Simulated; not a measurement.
Ionisation of the einsteinium ion Es3+, [Rn] 5f10, to [Rn] 5f9 as the strength of local exchange is varied. Method: Dirac Kohn-Sham, Slater X-alpha exchange (alpha = 2/3 is LDA exchange), no correlation, spin-unpolarised, spherical densities, finite nucleus; open shells fill j = l - 1/2 first; Fermi nuclear charge, rms radius 5.85 fm (estimated from 0.836 A^(1/3) + 0.57 fm); computed with a radial shooting solver on a logarithmic mesh with Libxc functionals.

| alpha | E(Es3+) (hartree) | exchange (hartree) | IE (eV) | -e of the level emptied (eV) | <r> of it (bohr) |
|---|---|---|---|---|---|
| 0.653 | -33930.2900 | -510.9107 | 38.653 | 30.749 (5f7/2) | 1.121 |
| 0.667 | -33941.2455 | -522.0395 | 39.036 | 31.104 (5f7/2) | 1.118 |
| 0.793 | -34040.0104 | -622.5276 | 42.576 | 34.401 (5f7/2) | 1.092 |
| 0.804 | -34048.6468 | -631.3284 | 42.893 | 34.697 (5f7/2) | 1.090 |
| 0.817 | -34058.8565 | -641.7352 | 43.268 | 35.049 (5f7/2) | 1.087 |
| 0.859 | -34091.8630 | -675.4003 | 44.494 | 36.197 (5f7/2) | 1.079 |
| 0.971 | -34180.0418 | -765.4947 | 47.848 | 39.349 (5f7/2) | 1.059 |
| 1.022 | -34220.2723 | -806.6743 | 49.416 | 40.827 (5f7/2) | 1.051 |

NIST Atomic Spectra Database: 38.8 +/- 0.4 eV (semi-empirical). The Delta-SCF value meets it near alpha = 0.66. Spin polarisation and multiplet splitting are left out, so open shells lie too high by an amount that depends on their filling.

Beside tabulated values, note that spin-unpolarised runs miss the spin-polarisation part of the exchange energy of open shells.

Run times: 16 timed runs behind this needed 0.17 to 0.19 s of wall time each (median 0.18 s), on one thread (processor not recorded).
